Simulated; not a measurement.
Geometry (Å), basis def2-TZVPD:
```xyz
2

Sn     0.00000     0.00000    -0.26145
O      0.00000     0.00000     1.63409
```

Output of a run of the program:

```
WARN dft: RAYON_NUM_THREADS=1 ignored (pool sized by the plan → 1); use --threads N
Functional definition: wB97X
integrals: 0.03 GiB planned
633 factors; their error is unknown
integrals: 0.07 GiB planned
175 factors; integrals over basis functions are off by at most 2.2e-5 eV
mean field: 0.43 GiB planned
mean field evaluation 1: about -7879.0378 eV, gradient 1.5e1 eV
mean field evaluation 2: about -7878.1945 eV, gradient 2.4e1 eV
mean field evaluation 4: about -7880.0160 eV, gradient 9.9e-1 eV
mean field evaluation 8: about -7880.0216 eV, gradient 9.1e-2 eV
mean field evaluation 16: about -7880.0740 eV, gradient 1.5e-3 eV
mean field -7880.07399321 eV, -289.5873779446 hartree, gradient 2.7e-5 eV, S^2 0.756934; 0 other end points of the search recorded, 0 dependent functions left out
reference -7880.07397117 eV, -289.5873771344 hartree; 16, 15 occupied and 80, 81 virtual orbitals, 633 factors
Total energy: -7880.07397117 eV, -289.5873771344 hartree
```

**Question.** Write an input that produces this run.

**Answer.** This is not unique; one that fits is 
Input:
```yaml
crystal:
  periodic: [false, false, false]
  atoms:
    - {symbol: Sn, position_ang: [-0.00000000, -0.00000000, -0.26145457]}
    - {symbol: O, position_ang: [0.00000000, 0.00000000, 1.63409107]}
basis:
  gaussian:
    orbitals: def2-TZVPD
hamiltonian:
  xc: {name: wB97X}
total_charge: -1
magnetization: {spin_polarized: true, initial_magnetization: 1}
```
